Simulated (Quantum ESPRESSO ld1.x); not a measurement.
Input (ld1.x (Quantum ESPRESSO 7.5)):

```
 &input
    zed=84.0,
    iswitch=1,
    rel=1,
    lsd=1,
    dft='SLA-VWN',
    config='[Kr]',
    prefix='ld1',
    max_out_wfc=37,
    file_charge='ld1.rho',
 /
```

Standard output:

```
     Program LD1 v.7.5 starts

     --------------------------- All-electron run ----------------------------

     scalar relativistic calculation

     atomic number is 84.00
     dft =SLA-VWN   lsd =1 sic =0 latt =0  beta=0.20 tr2=1.0E-14
     Exchange-correlation= SLA-VWN
                           (   1   2   0   0   0   0   0)
     mesh =2131 r(mesh) = 100.40211 a.u. xmin = -8.00 dx = 0.00800
     1 Ry =  13.60569312 eV, c = 137.03599908

     n l     nl                  e(Ry)          e(Ha)          e(eV)
     1 0     1S 1( 1.00)     -7032.7001     -3516.3500    -95684.7592
     2 0     2S 1( 1.00)     -1417.6927      -708.8464    -19288.6919
     2 1     2P 1( 3.00)     -1236.1694      -618.0847    -16818.9419
     3 0     3S 1( 1.00)      -474.1781      -237.0891     -6451.5220
     3 1     3P 1( 3.00)      -422.2076      -211.1038     -5744.4269
     4 0     4S 1( 1.00)      -222.4856      -111.2428     -3027.0712
     4 1     4P 1( 3.00)      -203.1623      -101.5812     -2764.1641
     3 2     3D 1( 5.00)      -372.5633      -186.2817     -5068.9826
     1 0     1S 2( 1.00)     -7032.7001     -3516.3500    -95684.7592
     2 0     2S 2( 1.00)     -1417.6927      -708.8464    -19288.6919
     2 1     2P 2( 3.00)     -1236.1694      -618.0847    -16818.9419
     3 0     3S 2( 1.00)      -474.1781      -237.0891     -6451.5220
     3 1     3P 2( 3.00)      -422.2076      -211.1038     -5744.4269
     4 0     4S 2( 1.00)      -222.4856      -111.2428     -3027.0712
     4 1     4P 2( 3.00)      -203.1623      -101.5812     -2764.1641
     3 2     3D 2( 5.00)      -372.5633      -186.2817     -5068.9826

     final scf error:  6.5E-15 reached in  20 iterations

     Etot =  -41103.546613 Ry,  -20551.773307 Ha, -559242.241485 eV
     Total magnetization:    0.00 Bohr mag.

     Ekin =   47247.210891 Ry,   23623.605446 Ha,  642831.052301 eV
     Encl =  -95873.928265 Ry,  -47936.964133 Ha,-1304431.246471 eV
     Eh   =    8106.689769 Ry,    4053.344885 Ha,  110297.133242 eV
     Exc  =    -583.519008 Ry,    -291.759504 Ha,   -7939.180557 eV

     normalization and overlap integrals

     s(1S/1S) =  1.000000  <r> =   0.0155  <r2> =    0.0003  r(max) =   0.0095
     s(1S/2S) = -0.043288
     s(1S/3S) = -0.019232
     s(1S/4S) = -0.010767
     s(2S/2S) =  1.000000  <r> =   0.0653  <r2> =    0.0051  r(max) =   0.0553
     s(2S/3S) = -0.012483
     s(2S/4S) = -0.006625
     s(2P/2P) =  1.000000  <r> =   0.0596  <r2> =    0.0043  r(max) =   0.0464
     s(2P/3P) = -0.009663
     s(2P/4P) = -0.005002
     s(3S/3S) =  1.000000  <r> =   0.1666  <r2> =    0.0317  r(max) =   0.1552
     s(3S/4S) = -0.004922
     s(3P/3P) =  1.000000  <r> =   0.1682  <r2> =    0.0328  r(max) =   0.1552
     s(3P/4P) = -0.004234
     s(4S/4S) =  1.000000  <r> =   0.3342  <r2> =    0.1256  r(max) =   0.3293
     s(4P/4P) =  1.000000  <r> =   0.3461  <r2> =    0.1356  r(max) =   0.3427
     s(3D/3D) =  1.000000  <r> =   0.1518  <r2> =    0.0268  r(max) =   0.1261
     s(1S/1S) =  1.000000  <r> =   0.0155  <r2> =    0.0003  r(max) =   0.0095
     s(1S/2S) = -0.043288
     s(1S/3S) = -0.019232
     s(1S/4S) = -0.010767
     s(2S/2S) =  1.000000  <r> =   0.0653  <r2> =    0.0051  r(max) =   0.0553
     s(2S/3S) = -0.012483
     s(2S/4S) = -0.006625
     s(2P/2P) =  1.000000  <r> =   0.0596  <r2> =    0.0043  r(max) =   0.0464
     s(2P/3P) = -0.009663
     s(2P/4P) = -0.005002
     s(3S/3S) =  1.000000  <r> =   0.1666  <r2> =    0.0317  r(max) =   0.1552
     s(3S/4S) = -0.004922
     s(3P/3P) =  1.000000  <r> =   0.1682  <r2> =    0.0328  r(max) =   0.1552
     s(3P/4P) = -0.004234
     s(4S/4S) =  1.000000  <r> =   0.3342  <r2> =    0.1256  r(max) =   0.3293
     s(4P/4P) =  1.000000  <r> =   0.3461  <r2> =    0.1356  r(max) =   0.3427
     s(3D/3D) =  1.000000  <r> =   0.1518  <r2> =    0.0268  r(max) =   0.1261

     ------------------------ End of All-electron run ------------------------
```

Run on one thread of a shared host, so times are rough (Intel(R) Xeon(R) Processor @ 2.60GHz): 0.7 s of CPU time, 0.73 s wall, 20 iterations on 2131 mesh points.
